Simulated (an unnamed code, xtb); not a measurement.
C2HBF3−: which of two isomers lies lower

Structure a: `[C]=C[B-](F)(F)F`, a singlet. Structure b: `FC=C=[B-](F)F`, a singlet. Both are isolated ions in the gas phase, relaxed with PBE0-D3(BJ)/def2-SVPD.

a (Å):

```
atom    x (Å)    y (Å)   z (Å)
   C  -1.6009  -3.0162  0.0542
   C  -0.4493  -3.0498  0.6156
   B   0.5048  -1.6879  0.9479
   F   0.7285  -1.6739  2.3356
   F  -0.0962  -0.4971  0.5431
   F   1.7261  -1.8704  0.2765
   H   0.0404  -3.9731  0.9410
```

b (Å):

```xyz
7

C    -1.0388   -2.9363    0.8772
C     0.0617   -2.2642    0.8087
B     1.3567   -1.6371    0.7361
F    -2.3462   -2.3462    0.8914
F     2.1006   -1.2347    1.8259
F     2.0266   -1.3437   -0.4336
H    -1.2295   -4.0180    0.9356
```

Which of the two would you expect CCSD(T)/def2-SVPD + ΔMP2/def2-TZVPPD electronic energies to favour?

Structure a; the calculation gives E(b) − E(a) = +69.2 kJ/mol.

Level by level:

```
                               level               geometry  E(b) − E(a) (kJ/mol)  departure from the last row (kJ/mol)  job, with rough time for the two
               PBE0-D3(BJ)/def2-SVPD  PBE0-D3(BJ)/def2-SVPD                   +31.5                                 −37.7                optimisation, 89 s
                        HF/def2-SVPD  PBE0-D3(BJ)/def2-SVPD                  +102.1                                 +32.8           part of the CCSD(T) run
                       MP2/def2-SVPD  PBE0-D3(BJ)/def2-SVPD                   +47.9                                 −21.3           part of the CCSD(T) run
                   CCSD(T)/def2-SVPD  PBE0-D3(BJ)/def2-SVPD                   +68.4                                  −0.9                      single point
CCSD(T)/def2-SVPD + ΔMP2/def2-TZVPPD  PBE0-D3(BJ)/def2-SVPD                   +69.2                                                   single point, 1.7 min
```

As drawn, b has 1 C–F, 1 C=B in place of 1 C–B, 1 B–F.

The levels shown agree on the order. The largest departure from CCSD(T)/def2-SVPD + ΔMP2/def2-TZVPPD is that of PBE0-D3(BJ)/def2-SVPD, 37.7 kJ/mol. Levels run at GFN2-xTB geometries aren't shown. The last row adds to CCSD(T) the change of the MP2 difference between the two basis sets, here +0.9 kJ/mol.

With harmonic frequencies from PBE0-D3(BJ)/def2-SVPD (ideal gas, rigid rotor, one conformer each, 298.15 K, 1 atm): on the last row, ΔE + ΔZPE = +77.6, ΔH = +76.3, ΔG = +76.7 kJ/mol.

The correlated steps freeze 6 core orbitals. Codes used: unnamed code; the last row on 2 threads of Arm Neoverse V1 on a shared host.
